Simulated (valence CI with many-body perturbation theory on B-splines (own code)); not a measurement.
Es⁵⁷⁺ in brief

Computed by relativistic CI+MBPT: six valence electrons over a frozen Dirac-Fock core [Kr], a basis of 7 s, 7 p, 8 d, 6 f, 4 g, 1 h functions for each j, with the one-electron correlation potential Σ1, the two-electron term Σ2, the three-electron term Σ3, Breit, model QED; selected CI, second order for the rest, scaled by the run's own slope (own B-spline code, finite nucleus).

No measured spectrum was set against this ion. As an estimate, large intervals hold to a few tenths of a per cent, small ones and those within an open d or f shell to about a per cent. Among the levels kept, up to 690 cm⁻¹ of a level comes from second order outside the variational space, and about a tenth of that is noise between levels of different J, which matters for small intervals. The list stops below the first excitations out of the core. Only levels of the ground parity were solved; by the run's estimate the other parity begins above the list, which can be wrong where configurations are misplaced.

Levels are named by their leading jj configuration (3d3/2^4 stands for four electrons in 3d with j = 3/2), which in mixed levels can hold well under half, so a name can repeat and another be missing.

Rates and lifetimes use the calculated energies. Strong lines usually hold to 10 to 20 %, long lifetimes can be off by a factor of two.

(1) What is the ground level?

(2) What is the ionisation energy?

(3) How well does LS coupling describe the low levels?

(4) Name the longest-lived excited levels whose lifetime is computed, and their main decay.

## Answers

(1) (4d3/2^4 4d5/2^2) J=4, composition 42 % 4d6 3F + 24 % 4d6 5D + 16 % 4d6 1G, g = 1.214.

(2) 3617.4 eV; NIST lists 3616 ± 6 eV (theoretical).

(3) Among the lowest 20 levels the leading LS term, summed over configurations, holds 51 % on average. For single configurations the figures are 51 % in LS and 99 % in jj coupling. Terms mix most in the J = 2 level at 97.60 eV, where the leading one holds 29 %.

(4) (4d3/2^4 4d5/2^2) J=2 at 4.52 eV lives 92.0 s, mostly by E2 to (4d3/2^4 4d5/2^2) J=4; (4d3/2^4 4d5/2^2) J=0 at 16.13 eV lives 212 ms, mostly by E2 to (4d3/2^4 4d5/2^2) J=2; (4d3/2^3 4d5/2^3) J=6 at 84.07 eV lives 1.27 ms, mostly by E2 to (4d3/2^4 4d5/2^2) J=4.

Time and hardware: the calculation behind this took 21 min on one thread of Intel Xeon at 2.3 GHz. The host was shared with other jobs.
